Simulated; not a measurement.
The numbers below are computed, except where a source is named.
Ionisation ladder of fermium, from Fm to Fm21+. Each ion is in the ground configuration listed by NIST, and IE = E(next ion) - E(this ion). Level of theory: Dirac Kohn-Sham, BLYP, spin-unpolarised, spherical densities, finite nucleus; open shells fill j = l - 1/2 first; Fermi nuclear charge, rms radius 5.89 fm (estimated from 0.836 A^(1/3) + 0.57 fm) (a radial shooting solver on a logarithmic mesh with Libxc functionals).

species       configuration  E (hartree)  IE, Delta-SCF (eV)  -e(HOMO) (eV)   HOMO  <r> HOMO (bohr)  IE, NIST (eV)       kind  error (eV)
Fm            [Rn] 5f12 7s2  -34882.6640               6.735          3.671  5f7/2             1.16            6.5  semi-emp.      +0.235
Fm+           [Rn] 5f12 7s1  -34882.4165              12.754          9.631  7s1/2             3.49           12.4  semi-emp.      +0.354
Fm2+              [Rn] 5f12  -34881.9478              25.667         18.373  5f7/2             1.14           23.2  semi-emp.      +2.467
Fm3+              [Rn] 5f11  -34881.0045              41.372         33.258  5f7/2             1.08           39.3  semi-emp.      +2.072
Fm4+              [Rn] 5f10  -34879.4841              58.500         49.720  5f7/2             1.04             55     theory      +3.500
Fm5+               [Rn] 5f9  -34877.3343              76.836         67.480  5f7/2             1.01             74     theory      +2.836
Fm6+               [Rn] 5f8  -34874.5106              96.241         86.370  5f7/2            0.979             93     theory      +3.241
Fm7+               [Rn] 5f7  -34870.9738              116.62         106.27  5f7/2            0.954            120     theory        -3.4
Fm8+               [Rn] 5f6  -34866.6883              140.69         127.71  6p3/2             1.41            136     theory        +4.7
Fm9+               [Rn] 5f5  -34861.5179              163.05         145.48  6p3/2             1.38            162     theory        +1.1
Fm10+              [Rn] 5f4  -34855.5259              146.87         163.82  6p3/2             1.35            185     theory       -38.1
Fm11+          [Hg] 5f7 6p2  -34850.1287              188.67         177.17  5f7/2            0.914            209     theory       -20.3
Fm12+          [Hg] 5f6 6p2  -34843.1953              215.19         203.18  5f5/2            0.882            237     theory       -21.8
Fm13+          [Hg] 5f5 6p2  -34835.2873              247.96         227.32  5f5/2            0.865            257     theory        -9.0
Fm14+          [Hg] 5f5 6p1  -34826.1748              267.32         248.58  5f5/2            0.856            276     theory        -8.7
Fm15+              [Hg] 5f5  -34816.3510              283.09         270.22  5f5/2            0.847            300     theory       -16.9
Fm16+              [Hg] 5f4  -34805.9478              309.27         296.07  5f5/2            0.832            326     theory       -16.7
Fm17+              [Hg] 5f3  -34794.5823              336.10         322.58  5f5/2            0.818            351     theory       -14.9
Fm18+              [Hg] 5f2  -34782.2308              363.56         349.73  5f5/2            0.805            377     theory       -13.4
Fm19+              [Hg] 5f1  -34768.8701              391.63         377.50  5f5/2            0.792            402     theory       -10.4
Fm20+                  [Hg]  -34754.4778              436.21         425.09  6s1/2             1.02            430     theory        +6.2
Fm21+    [Xe] 4f14 5d10 6s1  -34738.4473              458.68         447.38  6s1/2             1.01            453     theory        +5.7

Reference values: NIST Atomic Spectra Database (exp. = measured, semi-emp. = semi-empirical, theory = theoretical value adopted there). The ionisation energy per charge of the ion left behind rises most, in proportion, at Fm2+ ([Rn] 5f12), from 6.377 to 8.556 eV. Against the entries that are not theoretical the mean signed error is +5.6 % and the largest +10.6 %. Spin polarisation and multiplet splitting are left out, so open shells lie too high by an amount that depends on their filling. Where the value falls from one ion to the next, the NIST configurations are not the lowest of this model.

Beside tabulated values, note that spin-unpolarised runs miss the spin-polarisation part of the exchange energy of open shells.

Time and hardware: 23 timed runs behind this took 0.14 to 0.2 s of wall time each (median 0.17 s), on one thread (processor not recorded).
